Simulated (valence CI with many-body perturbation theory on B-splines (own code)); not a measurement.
The numbers below are computed, except where a source is named.
# Hyperfine factors and g values of Lr64+

Method: valence CI with perturbative core correlation (CI+MBPT): three valence electrons over a frozen Dirac-Fock core [Kr], a basis of 9 s, 9 p, 10 d, 8 f, 5 g, 3 h, 1 i functions for each j, with the one-electron correlation potential Σ1 (screened to all orders), the two-electron term Σ2, the three-electron term Σ3, Breit, model QED; selected single and double excitations, second order for the rest (own B-spline code, finite nucleus).

No measured spectrum was set against this ion. As an estimate, large intervals hold to a few tenths of a per cent, small ones and those within an open d or f shell to about a per cent. The list stops below the first excitations out of the core. Only levels of the ground parity were solved; by the run's estimate the other parity begins above the list, which can be wrong where configurations are misplaced.

A/g_I is the dipole constant over the nuclear g factor μ/I (μ in nuclear magnetons, uniformly magnetised nucleus), B/Q the quadrupole constant per barn. Both hold the static response of the core; the bare values leave it out. Large factors of s and p1/2 electrons are usually good to 5 to 10 %; those of open d and f shells near neutrality can be off by tens of per cent, and small factors of p3/2, d and f electrons come from cancelling terms and can be off by a factor of two or in sign, in half-filled shells by more. B is blank for J = 1/2, where it vanishes, and for nearly pure S terms. Energies count from the lowest level.

Levels are named by their leading jj configuration (3d3/2^4 stands for four electrons in 3d with j = 3/2), which in mixed levels can hold well under half, so a name can repeat and another be missing. Letters in brackets count levels of one name in rising energy.

```csv
Level,E (cm⁻¹),g,A/g_I (MHz),A/g_I bare,B/Q (MHz/b),B/Q bare
(4d3/2^3) J=3/2,0,0.760,111000,109000,-85200,-82900
(4d3/2^2 4d5/2) J=5/2 [a],803440,1.060,60400,60900,-47000,-45900
(4d3/2^2 4d5/2) J=3/2,830140,1.148,47400,48600,-9620,-9260
(4d3/2^2 4d5/2) J=9/2,855120,1.020,69800,70000,85800,82400
(4d3/2^2 4d5/2) J=7/2,858440,1.027,67700,67900,36700,35100
(4d3/2^2 4d5/2) J=1/2,858810,1.764,-59100,-52900,,
(4d3/2^2 4d5/2) J=5/2 [b],981360,1.194,40000,41600,140000,135000
(4d3/2 4d5/2^2) J=7/2 [a],1650000,1.140,45600,46700,-19500,-19200
(4d3/2 4d5/2^2) J=9/2,1677900,1.126,50400,51400,16200,15000
(4d3/2 4d5/2^2) J=3/2,1698800,1.089,58600,59300,-74500,-72000
(4d3/2 4d5/2^2) J=1/2,1714700,1.553,-32100,-27800,,
(4d3/2 4d5/2^2) J=5/2 [a],1714900,1.338,9230,11800,80200,77400
(4d3/2 4d5/2^2) J=11/2,1724700,1.080,57900,58500,159000,154000
(4d3/2 4d5/2^2) J=7/2 [b],1766200,1.071,60700,61300,33900,33200
(4d3/2 4d5/2^2) J=5/2 [b],1769500,1.066,63200,63800,-28300,-27300
```

Cost: the run behind this needed 47 s (wall time) on one thread of Arm Neoverse V2. The host was shared, so the time is rough.
